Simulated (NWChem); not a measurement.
|  | SMILES | formula | geometry optimised at |
|---|---|---|---|
| A | CC[SiH2]N | C2H9NSi | PBE0/def2-SVP |
| B | C[SiH](C)O | C2H8OSi | PBE0/def2-SVP |
| C | O([SiH2]C)C | C2H8OSi | PBE0/def2-SVP |
| D | OC[SiH2]C | C2H8OSi | PBE0/def2-SVP |

Question: Rank by dipole moment, lowest first, as NWChem gives it at PW6B95/def2-TZVP. Flexible species stand in one conformer each, which need not be the lowest.

Answer: C (0.25 D), A (0.90 D), D (1.57 D), B (1.93 D)
